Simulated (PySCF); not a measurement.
Isomers of C5H7F2N, one GFN2-xTB conformer each. Single-point energies are computed at PBE0/pcSseg-1 (PySCF, gas phase, no added dispersion term), electronic only.

```json
{"SMILES": "C=C/C(=N\\C)C(F)F", "GFN2-xTB relative energy (kJ/mol)": "72.9"}
{"SMILES": "CC[C@H](C#N)C(F)F", "GFN2-xTB relative energy (kJ/mol)": "18.3"}
{"SMILES": "FCC1=C(F)CNC1", "GFN2-xTB relative energy (kJ/mol)": "0.0"}
{"SMILES": "C[C@@H](F)C[C@H](F)C#N", "GFN2-xTB relative energy (kJ/mol)": "35.4"}
```

Conformers: `[CH2:1]=[CH:2]/[C:3](=[N:4]\[CH3:5])[CH:6]([F:7])[F:8]` with C1–C2–C3–N4 180°, C2–C3–C6–F7 59°; `[CH3:1][CH2:2][C@H:3]([C:4]#[N:5])[CH:6]([F:7])[F:8]` with C1–C2–C3–C4 -66°, C2–C3–C6–F7 51°; `[F:1][CH2:2][C:3]1=[C:4]([F:5])[CH2:6][NH:7][CH2:8]1` with F1–C2–C3–C4 -128°, C3–C4–C6–N7 -12°, C4–C6–N7–C8 19°, C6–N7–C8–C3 -19°, C2–C3–C8–N7 -169°; `[CH3:1][C@@H:2]([F:3])[CH2:4][C@H:5]([F:6])[C:7]#[N:8]` with C1–C2–C4–C5 176°, C2–C4–C5–F6 -68°.

Problem. What does PBE0/pcSseg-1 give for the same structures?

Solution. 
```csv
SMILES,PBE0/pcSseg-1 E (Eh),PBE0/pcSseg-1 (kJ/mol),GFN2-xTB (kJ/mol),point group
CC[C@H](C#N)C(F)F,-448.64023,0.0,18.3,C1
C[C@@H](F)C[C@H](F)C#N,-448.62792,32.3,35.4,C1
FCC1=C(F)CNC1,-448.61026,78.7,0.0,C1
C=C/C(=N\C)C(F)F,-448.60349,96.5,72.9,Cs
```

GFN2-xTB puts FCC1=C(F)CNC1 lowest instead; measured from each level's own lowest isomer, the values differ by up to 78.7 kJ/mol (FCC1=C(F)CNC1: 0.0 against 78.7). As drawn, the lowest has a C≡N group, which the highest lacks; the highest has a C=N bond and a C=C bond outside aromatic rings, which the lowest lacks.

Problem. Which frontier levels, dipoles and rotational constants go with these structures?

Solution. 
```json
{"SMILES": "CC[C@H](C#N)C(F)F", "HOMO (eV, PBE0/pcSseg-1)": "-9.59", "LUMO (eV)": "0.44", "dipole (D)": "2.83", "A, B, C (MHz)": "2511, 1600, 1171"}
{"SMILES": "C[C@@H](F)C[C@H](F)C#N", "HOMO (eV, PBE0/pcSseg-1)": "-9.60", "LUMO (eV)": "-0.18", "dipole (D)": "3.58", "A, B, C (MHz)": "3939, 1032, 984.8"}
{"SMILES": "FCC1=C(F)CNC1", "HOMO (eV, PBE0/pcSseg-1)": "-6.84", "LUMO (eV)": "0.22", "dipole (D)": "0.80", "A, B, C (MHz)": "2890, 1678, 1133"}
{"SMILES": "C=C/C(=N\\C)C(F)F", "HOMO (eV, PBE0/pcSseg-1)": "-7.47", "LUMO (eV)": "-1.75", "dipole (D)": "2.59", "A, B, C (MHz)": "2883, 1549, 1236"}
```

Cost: 4 timed runs behind this (PBE0/pcSseg-1 NMR shielding; inputs of 15 atoms) took 18 to 44 s of wall time each, on one thread of various Arm Neoverse and Intel Xeon processors (where recorded). Some hosts were shared with other jobs.
